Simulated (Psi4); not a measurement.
The Psi4 input:
```
memory 2 GB

molecule {
0 2
  C    -2.77485450   -0.31397233   -0.09795376
  C    -1.29792260   -0.13873099   -0.03622907
  C    -0.45540720   -1.26271643    0.02356923
  C     0.90039985   -1.13281791    0.06596932
  C     1.53805169    0.17123047    0.05117137
  O     2.76698655    0.30614444    0.08995023
  C     0.63546333    1.30580553   -0.01312065
  C    -0.71777593    1.13931539   -0.05441069
  H    -3.10307357   -1.07229238    0.61135704
  H    -3.06467633   -0.65514815   -1.09371576
  H    -3.29368044    0.61901725    0.10676058
  H    -0.90589933   -2.24607811    0.03647089
  H     1.54792454   -1.99548828    0.11300103
  H     1.08227016    2.28858041   -0.02585172
  H    -1.36648507    2.00357152   -0.10159847
}

set basis 3-21g
set reference uks

energy('cam-b3lyp')
print_variables()
```

Task: Give the <S^2> at the level CAM-B3LYP/3-21G (Psi4).

Result: 0.817

Task: What total energy does CAM-B3LYP/3-21G give?

Result: -344.048916 Ha

Task: What is the computed dipole moment (CAM-B3LYP/3-21G)?

Result: 3.98 D

Task: Estimate the number of basis functions that CAM-B3LYP/3-21G returns for this input.

Result: 86

Task: Estimate the nuclear repulsion energy that CAM-B3LYP/3-21G returns for this input.

Result: 332.8399 Eh

These values belong to the state on which the SCF converged, which isn't shown to be the lowest.

Task: Roughly what does it cost on one core?

Result: very roughly 13 core-seconds.
